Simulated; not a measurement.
Reaction (redistribution): `[CH3][InH][Cl]` + `[Cl][Ga]([Cl])[I]` → `[CH3][In]([Cl])[I]` + `[Cl][GaH][Cl]`

Gas-phase electronic energies from the program, PBE0-D4/def2-TZVP geometries. CCSD(T)/CBS is the MP2 limit (def2-TZVPP, def2-QZVPP) plus CCSD(T) − MP2 in def2-TZVPP, frozen cores. DFT in def2-TZVPP. B3LYP here is the variant with VWN-RPA as its local correlation; programs differ in this. HSE06 is defined as in plane-wave codes. Elements past krypton have def2 core potentials. For Ga, I, In outer-core shells are correlated without core-valence functions, which leaves a few kJ/mol of doubt a bond. Scalar relativity is left out up to krypton.

| level | ΔE (kcal/mol) | difference from CCSD(T)/CBS |
| --- | --- | --- |
| LDA (SPW92) | -6.2 | 1.8 |
| PBE-D4 | -6.4 | 1.6 |
| revPBE-D4 | -5.9 | 2.1 |
| BLYP-D4 | -6.5 | 1.5 |
| r2SCAN-D4 | -6.9 | 1.1 |
| PBE0-D4 | -6.6 | 1.4 |
| B3LYP-D4 | -6.7 | 1.3 |
| r2SCANh-D4 | -6.9 | 1.1 |
| r2SCAN0-D4 | -6.9 | 1.1 |
| HSE06-D4 | -6.6 | 1.4 |
| BHLYP-D4 | -7.0 | 1.0 |
| CAM-B3LYP-D4 | -6.8 | 1.2 |
| ωB97X-V | -6.8 | 1.2 |
| ωB97M-V | -6.8 | 1.2 |
| B2PLYP | -7.3 | 0.7 |
| PBE-QIDH | -6.8 | 1.2 |
| PBE | -6.9 | 1.1 |
| revPBE | -7.0 | 1.0 |
| BLYP | -7.5 | 0.5 |
| r2SCAN | -7.0 | 1.0 |
| PBE0 | -6.9 | 1.1 |
| B3LYP | -7.5 | 0.5 |
| r2SCANh | -7.0 | 1.0 |
| r2SCAN0 | -7.0 | 1.0 |
| HSE06 | -6.9 | 1.1 |
| BHLYP | -7.6 | 0.4 |
| CAM-B3LYP | -7.1 | 0.9 |
| LC-ωPBE | -6.7 | 1.3 |
| RPA@PBE/def2-TZVPP | -5.6 | 2.4 |
| HF/def2-SVP | -8.9 | -0.9 |
| MP2/def2-SVP | -7.8 | 0.2 |
| CCSD/def2-SVP | -7.7 | 0.3 |
| CCSD(T)/def2-SVP | -7.5 | 0.5 |
| HF/def2-TZVPP | -8.3 | -0.3 |
| MP2/def2-TZVPP | -6.6 | 1.4 |
| CCSD(T)/def2-TZVPP | -6.1 | 1.9 |
| HF/def2-QZVPP | -8.7 | -0.7 |
| SCS-MP2/def2-QZVPP | -7.8 | 0.2 |
| HF/CBS(def2) | -8.7 | -0.7 |
| MP2/CBS(def2) | -8.5 | -0.5 |
| CCSD(T)/CBS | -8.0 | 0 |

Largest T1 diagnostic among the species: 0.012.

The D4 term adds +0.8 kcal/mol with B3LYP and +0.4 kcal/mol with PBE0; it sums over pairs of atoms, weighted by their polarisabilities, and B3LYP, whose exchange is more repulsive, gets the larger term. Leaving LDA and LC-ωPBE aside and taking each functional with its dispersion term where it has one, the values spread over 1.3 kcal/mol, from B2PLYP to revPBE-D4.

CCSD(T)/CBS has its own doubt, a few kJ/mol and more with outer-core shells, so smaller differences from it don't rank the levels.

Wall-clock times of runs on species here (4 to 7 atoms): LC-wPBE/def2-TZVPP single point (3 runs), 1.1 to 2.7 s each on 4 threads; PBE-D4/def2-TZVPP single point (4 runs), 0.9 to 2.7 s each on 2 to 4 threads; HSE06-D4/def2-TZVPP single point, 4.1 s on 2 threads; r2SCAN0-D4/def2-TZVPP single point (4 runs), 2.1 to 8 s each on 2 to 4 threads; wB97M-V/def2-TZVPP single point (4 runs), 3.9 to 14 s each on 2 to 4 threads; PBE0-D4/def2-TZVP vibrational analysis (4 runs), 21 s to 1.9 min each on 2 to 4 threads. They ran on Arm Neoverse V1 or Intel Xeon 6975P-C (where recorded). Some hosts were shared, so the times are rough. The program was a development build.
